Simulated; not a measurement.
Results of a calculation; reference values are marked as such.
Fr XXI, configuration [Kr] 4d10 4f14 5s2 5p5.

Code: a radial shooting solver on a logarithmic mesh with Libxc functionals. Model: Dirac Kohn-Sham, LB94 model potential, spin-unpolarised, spherical densities, finite nucleus; open shells fill j = l - 1/2 first; Fermi nuclear charge, rms radius 5.6951 fm.

Energy parts (eV):
| part | energy |
|---|---|
| kinetic | 785749.19 |
| electron-nucleus | -1650751.75 |
| Hartree | 218500.86 |
(The LB94 potential has no energy functional, so no total or exchange-correlation energy is given.)

Orbitals (lengths in bohr, moments of r in powers of bohr):
\begin{tabular}{lrrr}
orbital & occ. & eigenvalue (eV) & <1/r> \\ \hline
1s1/2 & 2 & -101887.7 & 111.4 \\
2s1/2 & 2 & -19026.16 & 27.86 \\
2p1/2 & 2 & -18357.21 & 27.87 \\
2p3/2 & 4 & -15426.13 & 21.41 \\
3s1/2 & 2 & -5044.350 & 10.19 \\
3p1/2 & 2 & -4734.894 & 10.12 \\
3p3/2 & 4 & -4069.514 & 8.418 \\
3d3/2 & 4 & -3561.336 & 8.327 \\
3d5/2 & 6 & -3422.238 & 7.965 \\
4s1/2 & 2 & -1558.640 & 4.354 \\
4p1/2 & 2 & -1420.924 & 4.256 \\
4p3/2 & 4 & -1252.157 & 3.667 \\
4d3/2 & 4 & -1027.146 & 3.493 \\
4d5/2 & 6 & -995.4039 & 3.367 \\
4f5/2 & 6 & -701.0618 & 3.099 \\
4f7/2 & 8 & -693.0389 & 3.053 \\
5s1/2 & 2 & -645.3105 & 2.016 \\
5p1/2 & 2 & -590.7808 & 1.931 \\
5p3/2 & 3 & -545.4900 & 1.732 \\
\end{tabular}

The highest occupied level is 5p3/2 at -545.49 eV. For comparison, the ionisation energy in NIST's Atomic Spectra Database is 560 eV (theoretical). In exact Kohn-Sham theory the highest level is minus the ionisation energy, but local and semilocal functionals leave it too shallow, through self-interaction and a potential that decays too fast; potentials with the right tail come closer. The density falls to 0.001 e/bohr^3 at r = 1.71 bohr.

Beside tabulated values, note that spin-unpolarised runs miss the spin-polarisation part of the exchange energy of open shells.

Cost: the run behind this needed 0.23 s on one thread (processor not recorded).
